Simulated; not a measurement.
Program: an electronic-structure code.

input.yaml

```yaml
crystal:
  lattice:
    - [6.82, 0.0, 0.0]
    - [-3.41, 5.906293, 0.0]
    - [0.0, 0.0, 13.9]
  atoms:
    - { symbol: Ti, position: [0.00124913, 0.00167761, 0.18143716] }
    - { symbol: S, position: [0.35436519, 0.17792467, 0.28962533] }
    - { symbol: S, position: [0.16251059, 0.32429759, 0.07862312] }
    - { symbol: Ti, position: [0.00495994, 0.50337789, 0.17157468] }
    - { symbol: S, position: [0.33448147, 0.6682111, 0.27450669] }
    - { symbol: S, position: [0.16263574, 0.84012631, 0.07859491] }
    - { symbol: Ti, position: [0.49892042, -0.00286994, 0.17142585] }
    - { symbol: S, position: [0.82414388, 0.17792713, 0.28963589] }
    - { symbol: S, position: [0.66786945, 0.33494912, 0.07410735] }
    - { symbol: Ti, position: [0.49905328, 0.50345935, 0.17149671] }
    - { symbol: S, position: [0.82390552, 0.64723209, 0.2896825] }
    - { symbol: S, position: [0.67821177, 0.84013007, 0.07856102] }
    - { symbol: B, position: [0.66729771, 0.33406141, 0.28454138] }
basis:
  ecutwfc: 420.0
kpoints:
  mp_grid: { grid: [4, 4, 1] }
hamiltonian:
  xc: lda
scf:
  occupations: { method: fermi_dirac, width: 0.05 }
  lower_state_search: "off"
  max_iter: 81
neb:
  images: 1
  f_tol: 0.05
  max_iterations: 8
  order_check: false
  final_atoms:
    - { symbol: Ti, position: [0.00495995, 0.00337791, 0.17157468] }
    - { symbol: S, position: [0.33448148, 0.16821112, 0.27450669] }
    - { symbol: S, position: [0.16263575, 0.34012633, 0.07859491] }
    - { symbol: Ti, position: [0.00124914, 0.50167763, 0.18143716] }
    - { symbol: S, position: [0.3543652, 0.67792469, 0.28962533] }
    - { symbol: S, position: [0.1625106, 0.82429761, 0.07862312] }
    - { symbol: Ti, position: [0.49905329, 0.00345937, 0.17149671] }
    - { symbol: S, position: [0.82390553, 0.14723211, 0.2896825] }
    - { symbol: S, position: [0.67821178, 0.34013009, 0.07856102] }
    - { symbol: Ti, position: [0.49892043, 0.49713008, 0.17142585] }
    - { symbol: S, position: [0.82414389, 0.67792715, 0.28963589] }
    - { symbol: S, position: [0.66786946, 0.83494914, 0.07410735] }
```

Run as:

```bash
$ dft run input.yaml --threads 4 --pin off --max-ram 10240MiB --backend cpu --events-out ev --progress --plain --runs-dir out
```

Q: What does the program answer?

A: The input was rejected before any iteration.

```
Error: invalid value for `neb.final_atoms`: lists 12 atoms but crystal.atoms has 13 — the final endpoint must contain the same atoms in the same order
```

Cost: the LDA path search behind this (13 atoms in its input) lasted 0.02 s of wall time on 4 threads of AMD EPYC 9R45 (Zen 5). The host was shared, and the program was a development build.
